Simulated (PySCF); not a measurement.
BCl3 (SMILES ClB(Cl)Cl), singlet, geometry from GFN2-xTB; M062X/def2-SVP, SS(V)PE(toluene) (PySCF).

Here is a job for PySCF.
```python
from pyscf import gto, scf, dft, solvent

mol = gto.M(
    atom='''
B    -0.00012924    0.00017465   -0.01065182
Cl    0.02666439    1.72290836    0.02897049
Cl    1.47887022   -0.88426276   -0.03139692
Cl   -1.50549659   -0.83869697    0.00555932
''',
    basis='def2-svp',
    verbose=4,
)

mf = dft.RKS(mol)
mf.xc = 'm062x'
mf = mf.PCM()
mf.with_solvent.method = 'SS(V)PE'
mf.with_solvent.eps = 2.3741
mf.kernel()
```

Output, abridged:

```
PySCF version 2.14.0

[INPUT] verbose = 4
[INPUT] num. atoms = 4
[INPUT] num. electrons = 56
[INPUT] charge = 0
[INPUT] spin (= nelec alpha-beta = 2S) = 0
[INPUT] symmetry False subgroup None
[INPUT] Mole.unit = angstrom
[INPUT] Symbol           X                Y                Z      unit          X                Y                Z       unit  Magmom
[INPUT]  1 B     -0.000129240000   0.000174650000  -0.010651820000 AA   -0.000244228204   0.000330040668  -0.020129022528 Bohr   0.0
[INPUT]  2 Cl     0.026664390000   1.722908360000   0.028970490000 AA    0.050388394379   3.255824938124   0.054746291794 Bohr   0.0
[INPUT]  3 Cl     1.478870220000  -0.884262760000  -0.031396920000 AA    2.794659689575  -1.671014438552  -0.059331579955 Bohr   0.0
[INPUT]  4 Cl    -1.505496590000  -0.838696970000   0.005559320000 AA   -2.844976236567  -1.584907574803   0.010505592239 Bohr   0.0

nuclear repulsion = 232.002561440211
number of shells = 30
number of NR pGTOs = 132
number of NR cGTOs = 68
basis = def2-svp
ecp = {}

******** <class 'pyscf.solvent._attach_solvent.PCMRKS'> ********
method = PCMRKS
initial guess = minao
damping factor = 0
level_shift factor = 0
DIIS = <class 'pyscf.scf.diis.CDIIS'>
diis_start_cycle = 1
diis_space = 8
diis_damp = 0
SCF conv_tol = 1e-09
SCF conv_tol_grad = None
SCF max_cycles = 50
direct_scf = True
direct_scf_tol = 1e-13
XC library pyscf.dft.libxc version 7.1.2
    S. Lehtola, C. Steigemann, M. J. T. Oliveira, and M. A. L. Marques,  SoftwareX 7, 1–5 (2018)
XC functionals = m062x
    Y. Zhao and D. G. Truhlar,  Theor. Chem. Acc. 120, 215 (2008)
    Y. Zhao and D. G. Truhlar,  Theor. Chem. Acc. 120, 215 (2008)
radial grids:
    Treutler-Ahlrichs [JCP 102, 346 (1995); DOI:10.1063/1.469408] (M4) radial grids

becke partition: Becke, JCP 88, 2547 (1988); DOI:10.1063/1.454033
pruning grids: <function nwchem_prune>
grids dens level: 3
symmetrized grids: False
atomic radii adjust function: <function treutler_atomic_radii_adjust>
small_rho_cutoff = 0
******** <class 'pyscf.solvent.pcm.PCM'> (In testing) ********

WARN: PCM is an experimental feature. It is still in testing.
Features and APIs may be changed in the future.

lebedev_order = 29 (302 grids per sphere)
eps = 2.3741
frozen = False
Set gradient conv threshold to 3.16228e-05
Initial guess from minao.
tot grids = 70688
PCM E_diel = -0.000248343507659988
Solvent Energy = -0.000248343507659988
init E= -1405.61264772852
  HOMO = -0.370816651924453  LUMO = -0.0302641314373404  gap/eV = 9.26691
PCM E_diel = -0.00142560784237697
Solvent Energy = -0.00142560784237697
cycle= 1 E= -1405.03484333891  delta_E= 0.578  |g|= 0.377  |ddm|=  2.2
  HOMO = -0.371555224660364  LUMO = -0.0666497048101078  gap/eV = 8.29690
PCM E_diel = -0.000869098212413687
Solvent Energy = -0.000869098212413687
cycle= 2 E= -1405.03148674783  delta_E= 0.00336  |g|= 0.426  |ddm|= 0.816
  HOMO = -0.375173343241055  LUMO = -0.0127178417676268  gap/eV = 9.86292
PCM E_diel = -0.000422072256407561
Solvent Energy = -0.000422072256407561
cycle= 3 E= -1405.08045636015  delta_E= -0.049  |g|= 0.0151  |ddm|= 0.429
  HOMO = -0.378051884652891  LUMO = -0.0128061260541359  gap/eV = 9.93884
PCM E_diel = -0.000417426603965107
Solvent Energy = -0.000417426603965107
cycle= 4 E= -1405.08054491301  delta_E= -8.86e-05  |g|= 0.00558  |ddm|= 0.0268
  HOMO = -0.377035172981103  LUMO = -0.0117246056923748  gap/eV = 9.94061
PCM E_diel = -0.000420917997038633
Solvent Energy = -0.000420917997038633
cycle= 5 E= -1405.08055438616  delta_E= -9.47e-06  |g|= 0.00065  |ddm|= 0.00856
  HOMO = -0.377181139862062  LUMO = -0.0119531696250945  gap/eV = 9.93836
PCM E_diel = -0.000420385405284556
Solvent Energy = -0.000420385405284556
cycle= 6 E= -1405.08055454158  delta_E= -1.55e-07  |g|= 6.35e-05  |ddm|= 0.00112
  HOMO = -0.377172402399941  LUMO = -0.0119384879936124  gap/eV = 9.93852
PCM E_diel = -0.000420362142486962
Solvent Energy = -0.000420362142486962
cycle= 7 E= -1405.08055454348  delta_E= -1.89e-09  |g|= 7.48e-06  |ddm|= 0.000134
  HOMO = -0.377173465399132  LUMO = -0.0119383426188595  gap/eV = 9.93855
PCM E_diel = -0.000420355674251118
Solvent Energy = -0.000420355674251118
cycle= 8 E= -1405.0805545435  delta_E= -2.82e-11  |g|= 1.68e-06  |ddm|= 1.55e-05
  HOMO = -0.377173484826041  LUMO = -0.0119381368106459  gap/eV = 9.93856
PCM E_diel = -0.000420355521803015
Solvent Energy = -0.000420355521803015
Extra cycle  E= -1405.0805545435  delta_E= 9.09e-13  |g|= 8.33e-07  |ddm|= 3.33e-06
converged SCF energy = -1405.0805545435
```
